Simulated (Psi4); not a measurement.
C$_{6}$H$_{5}$O, charge -1, singlet, at a GFN2-xTB geometry (a state made from the parent by changing its charge) (a gas-phase anion, which may not be bound at this level); Psi4 with PBE0/def2-TZVPP.

Input for Psi4:
```
memory 2 GB

molecule {
-1 1
O     2.18772998    0.77056568    0.14399269
C     1.00035485    0.35234655    0.06584167
C    -0.04515596    1.09306027   -0.57422134
C    -1.33445772    0.62980775   -0.65437662
C    -1.69626729   -0.59746192   -0.11164545
C    -0.71393632   -1.35129632    0.51955478
C     0.58051804   -0.90449420    0.60945797
H     0.21270579    2.05532444   -1.00614464
H    -2.09237270    1.23364712   -1.15282369
H    -2.71799632   -0.95733692   -0.17889393
H    -0.98055295   -2.31599781    0.95056891
H     1.33004280   -1.51193511    1.10768575
}

set {
  basis def2-tzvpp
}

energy('pbe0')
print_variables()
```

The log (banner, timings and long lists left out):

```
   => Loading Basis Set <=

    Name: DEF2-TZVPP
    Role: ORBITAL
    Keyword: BASIS

         ---------------------------------------------------------
                                   SCF
               by Justin Turney, Rob Parrish, Andy Simmonett
                          and Daniel G. A. Smith
                              RKS Reference
         ---------------------------------------------------------

  ==> Geometry <==

    Molecular point group: c1
    Full point group: C1

    Geometry (in Angstrom), charge = -1, multiplicity = 1:

       Center              X                  Y                   Z               Mass
    ------------   -----------------  -----------------  -----------------  -----------------
         O            2.142544304122     0.754650312231     0.141018645612    15.994914619570
         C            0.955169174122     0.336431182231     0.062867625612    12.000000000000
         C           -0.090341635878     1.077144902231    -0.577195384388    12.000000000000
         C           -1.379643395878     0.613892382231    -0.657350664388    12.000000000000
         C           -1.741452965878    -0.613377287769    -0.114619494388    12.000000000000
         C           -0.759121995878    -1.367211687769     0.516580735612    12.000000000000
         C            0.535332364122    -0.920409567769     0.606483925612    12.000000000000
         H            0.167520114122     2.039409072231    -1.009118684388     1.007825032230
         H           -2.137558375878     1.217731752231    -1.155797734388     1.007825032230
         H           -2.763181995878    -0.973252287769    -0.181867974388     1.007825032230
         H           -1.025738625878    -2.331913177769     0.947594865612     1.007825032230
         H            1.284857124122    -1.527850477769     1.104711705612     1.007825032230

  Running in c1 symmetry.

  Rotational constants: A =      0.19306  B =      0.09154  C =      0.06210 [cm^-1]
  Rotational constants: A =   5787.72166  B =   2744.35239  C =   1861.62798 [MHz]
  Nuclear repulsion =  261.610337307604595

  Charge       = -1
  Multiplicity = 1
  Electrons    = 50
  Nalpha       = 25
  Nbeta        = 25

  ==> Algorithm <==

  SCF Algorithm Type is DF.
  DIIS enabled.
  MOM disabled.
  Fractional occupation disabled.
  Guess Type is SAD.
  Energy threshold   = 1.00e-06
  Density threshold  = 1.00e-06
  Integral threshold = 1.00e-12

  ==> Primary Basis <==

  Basis Set: DEF2-TZVPP
    Blend: DEF2-TZVPP
    Number of shells: 107
    Number of basis functions: 287
    Number of Cartesian functions: 327
    Spherical Harmonics?: true
    Max angular momentum: 3

  ==> DFT Potential <==

   => LibXC <=

    Version 7.1.2
    S. Lehtola, C. Steigemann, M. J. T. Oliveira, and M. A. L. Marques,  SoftwareX 7, 1–5 (2018) (10.1016/j.softx.2017.11.002)

   => Composite Functional: PBE0 <=

    PBE0 Hyb-GGA Exchange-Correlation Functional

    C. Adamo and V. Barone,  J. Chem. Phys. 110, 6158 (1999) (10.1063/1.478522)
    M. Ernzerhof and G. E. Scuseria,  J. Chem. Phys. 110, 5029 (1999) (10.1063/1.478401)

    Deriv               =              1
    GGA                 =           TRUE
    Meta                =          FALSE

    Exchange Hybrid     =           TRUE
    MP2 Hybrid          =          FALSE

   => Exchange Functionals <=

    0.7500   Perdew, Burke & Ernzerhof

   => Exact (HF) Exchange <=

    0.2500               HF

   => Correlation Functionals <=

    1.0000   Perdew, Burke & Ernzerhof

   => LibXC Density Thresholds  <==

    XC_HYB_GGA_XC_PBEH:  1.00E-15

   => Molecular Quadrature <=

    Radial Scheme          =       TREUTLER
    Pruning Scheme         =           NONE
    Nuclear Scheme         =       TREUTLER

    Blocking Scheme        =         OCTREE
    BS radius alpha        =              1
    Pruning alpha          =              1
    Radial Points          =             75
    Spherical Points       =            302
[...]

  ==> MemDFJK: Density-Fitted J/K Matrices <==

    J tasked:                   Yes
    K tasked:                   Yes
    wK tasked:                   No
    Algorithm:                 Core
    Schwarz Cutoff:           1E-12
    Mask sparsity (%):       4.4094
    Fitting Condition:        1E-10

   => Auxiliary Basis Set <=

  Basis Set: (DEF2-TZVPP AUX)
    Blend: DEF2-UNIVERSAL-JKFIT
    Number of shells: 205
    Number of basis functions: 617
    Number of Cartesian functions: 727
    Spherical Harmonics?: true
    Max angular momentum: 4

  Minimum eigenvalue in the overlap matrix is 1.2647541092E-05.
  Reciprocal condition number of the overlap matrix is 1.2785713613E-06.
    Using symmetric orthogonalization.

  ==> Pre-Iterations <==

  SCF Guess: Superposition of Atomic Densities via on-the-fly atomic UHF (no occupation information).

   -------------------------
    Irrep   Nso     Nmo
   -------------------------
     A        287     287
   -------------------------
    Total     287     287
   -------------------------

  ==> Iterations <==

                           Total Energy        Delta E     RMS |[F,P]|

   @DF-RKS iter SAD:  -306.07205436595228   -3.06072e+02   0.00000e+00
   @DF-RKS iter   1:  -306.03778296218371    3.42714e-02   3.79090e-03 DIIS/ADIIS
   @DF-RKS iter   2:  -305.54500273861936    4.92780e-01   5.13931e-03 DIIS/ADIIS
   @DF-RKS iter   3:  -306.64607645664404   -1.10107e+00   5.42619e-04 DIIS/ADIIS
   @DF-RKS iter   4:  -306.64522360972819    8.52847e-04   5.74076e-04 DIIS/ADIIS
   @DF-RKS iter   5:  -306.65800847347811   -1.27849e-02   1.04624e-04 DIIS/ADIIS
   @DF-RKS iter   6:  -306.65834754024451   -3.39067e-04   3.40564e-05 DIIS
   @DF-RKS iter   7:  -306.65838324133654   -3.57011e-05   8.28341e-06 DIIS
   @DF-RKS iter   8:  -306.65838514925048   -1.90791e-06   4.70327e-06 DIIS
   @DF-RKS iter   9:  -306.65838604104601   -8.91796e-07   3.94786e-07 DIIS
  Energy and wave function converged.

  ==> Post-Iterations <==

   Electrons on quadrature grid:
      Ntotal   =   50.0000085932 ; deviation = 8.593e-06

    Orbital Energies [Eh]
    ---------------------

    Doubly Occupied:

[...]
      25A     -0.010478

    Virtual:

[...]
     287A     44.309104

    Final Occupation by Irrep:
              A
    DOCC [    25 ]
    NA   [    25 ]
    NB   [    25 ]

  @DF-RKS Final Energy:  -306.65838604104601

   => Energetics <=

    Nuclear Repulsion Energy =            261.6103373076045955
    One-Electron Energy =                -943.3366701286104217
    Two-Electron Energy =                 407.6807529196283326
    DFT Exchange-Correlation Energy =     -32.6128061396684998
    Empirical Dispersion Energy =           0.0000000000000000
    VV10 Nonlocal Energy =                  0.0000000000000000
    Total Energy =                       -306.6583860410460147

Computation Completed

Properties will be evaluated at   0.000000,   0.000000,   0.000000 [a0]

Properties computed using the SCF density matrix

 Multipole Moments:

 ------------------------------------------------------------------------------------
     Multipole            Electronic (a.u.)      Nuclear  (a.u.)        Total (a.u.)
 ------------------------------------------------------------------------------------

 L = 1.  Multiply by 2.5417464519 to convert [e a0] to [Debye]
 Dipole X            :          2.6912796           -4.1840389           -1.4927594
 Dipole Y            :          0.9479267           -1.4737087           -0.5257821
 Dipole Z            :          0.1771355           -0.2753864           -0.0982509
 Magnitude           :                                                    1.5856956

 ------------------------------------------------------------------------------------

  Variable Map:
  ----------------------------------------------------------------------------
[...]
  Array Variable Map:
  ----------------------------------------------------------------------------
[...]
[...]
```
